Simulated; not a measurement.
Values are calculated unless marked as measured or tabulated.
Bh IV, 104 electrons, occupied as [Hg] 5f14 6p5.75 6d4.25 (fractional occupations, a model configuration).

Level of theory: Dirac Kohn-Sham, PBE, spin-unpolarised, spherical densities, finite nucleus; open shells fill j = l - 1/2 first; Fermi nuclear charge, rms radius 5.97 fm (estimated from 0.836 A^(1/3) + 0.57 fm) (a radial shooting solver on a logarithmic mesh with Libxc functionals).

Energy parts (eV):
part                       energy
total                 -1137177.86
kinetic                1547230.41
electron-nucleus      -3076109.33
Hartree                 409112.40
exchange-correlation    -17411.35

Orbitals (lengths in bohr, moments of r in powers of bohr; r(90%) holds 90 % of the orbital's charge):
| orbital | occ. | eigenvalue (eV) | <r^4> | r(90%) |
|---|---|---|---|---|
| 1s1/2 | 2 | -169275.5 | 8.338e-08 | 0.0202 |
| 2s1/2 | 2 | -33661.39 | 0.00001033 | 0.0706 |
| 2p1/2 | 2 | -32721.25 | 5.528e-06 | 0.0600 |
| 2p3/2 | 4 | -24330.78 | 0.00001446 | 0.0767 |
| 3s1/2 | 2 | -8915.005 | 0.0003693 | 0.172 |
| 3p1/2 | 2 | -8462.879 | 0.0003015 | 0.164 |
| 3p3/2 | 4 | -6455.746 | 0.0006033 | 0.195 |
| 3d3/2 | 4 | -5746.735 | 0.0003669 | 0.173 |
| 3d5/2 | 6 | -5384.432 | 0.0004401 | 0.181 |
| 4s1/2 | 2 | -2493.090 | 0.007020 | 0.357 |
| 4p1/2 | 2 | -2275.785 | 0.006841 | 0.355 |
| 4p3/2 | 4 | -1714.744 | 0.01249 | 0.412 |
| 4d3/2 | 4 | -1374.861 | 0.01207 | 0.411 |
| 4d5/2 | 6 | -1279.990 | 0.01403 | 0.426 |
| 4f5/2 | 6 | -832.7175 | 0.01203 | 0.412 |
| 4f7/2 | 8 | -805.3712 | 0.01291 | 0.419 |
| 5s1/2 | 2 | -631.9282 | 0.1067 | 0.700 |
| 5p1/2 | 2 | -537.7183 | 0.1190 | 0.721 |
| 5p3/2 | 4 | -383.5620 | 0.2190 | 0.839 |
| 5d3/2 | 4 | -246.0744 | 0.3087 | 0.917 |
| 5d5/2 | 6 | -223.7381 | 0.3648 | 0.956 |
| 6s1/2 | 2 | -124.9502 | 2.183 | 1.49 |
| 6p1/2 | 2 | -93.7951 | 3.128 | 1.63 |
| 5f5/2 | 6 | -66.2599 | 1.126 | 1.26 |
| 6p3/2 | 3.75 | -65.8772 | 6.830 | 1.99 |
| 5f7/2 | 8 | -62.1663 | 1.265 | 1.30 |
| 6d3/2 | 4 | -31.8231 | 24.38 | 2.75 |
| 6d5/2 | 0.25 | -29.6960 | 30.21 | 2.90 |

The highest occupied level is 6d5/2 at -29.696 eV. Summed over all electrons, <r^2> = 52.28 bohr^2, which gives a Langevin (diamagnetic) susceptibility term of -41.4 x 10^-6 cm^3/mol.

The run behind this took 0.16 s of wall time on one thread (processor not recorded).
